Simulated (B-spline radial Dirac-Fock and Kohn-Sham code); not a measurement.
# How the levels of meitnerium move as electrons are removed

Model: ΔSCF Dirac-Fock with Breit, self-energy and vacuum polarisation, finite nucleus, configuration average. Program: an atomic code on a B-spline grid. Each ion is free and in its tabulated ground configuration. No correlation.

Reference: Mt⁶⁷⁺, [Kr] 4d6, with 2s 39907.0 eV, 2p1/2 38846.4 eV, 3p1/2 13110.6 eV, 3d3/2 10116.0 eV, 3d5/2 9713.0 eV. Shifts from it, in eV (a dash: the subshell is empty, belongs to an open shell averaged over j, or its hole state is left out as unreliable):

```
  ion      configuration       2s    2p1/2   3p1/2    3d3/2    3d5/2
Mt⁶⁸⁺           [Kr] 4d5   +133.1   +134.3  +120.5   +119.5   +118.4
Mt⁶⁹⁺           [Kr] 4d4        ?        ?       ?        ?        ?
Mt⁷⁰⁺           [Kr] 4d3   +402.8   +406.4  +364.3   +361.3   +357.8
Mt⁷¹⁺           [Kr] 4d2   +539.4   +544.3  +487.6   +483.6   +478.9
Mt⁷²⁺           [Kr] 4d1   +677.2   +683.4  +611.9   +606.8   +600.9
Mt⁷³⁺  [Ar] 3d10 4s2 4p6   +816.1   +823.7  +737.0   +730.9   +723.8
Mt⁷⁴⁺  [Ar] 3d10 4s2 4p5   +958.6   +968.8  +861.6   +855.9   +847.6
Mt⁷⁵⁺  [Ar] 3d10 4s2 4p4  +1102.1  +1115.1  +986.9   +981.6   +972.1
Mt⁷⁶⁺  [Ar] 3d10 4s2 4p3  +1246.6        –       –  +1108.1  +1097.4
```

Task: Give the missing shifts for Mt⁶⁹⁺.

Result: 2s +267.3, 2p1/2 +269.7, 3p1/2 +242.0, 3d3/2 +240.0, 3d5/2 +237.7 (eV).

Values without a named source are computed, but for edge energies of neutral atoms, which are taken from tables.
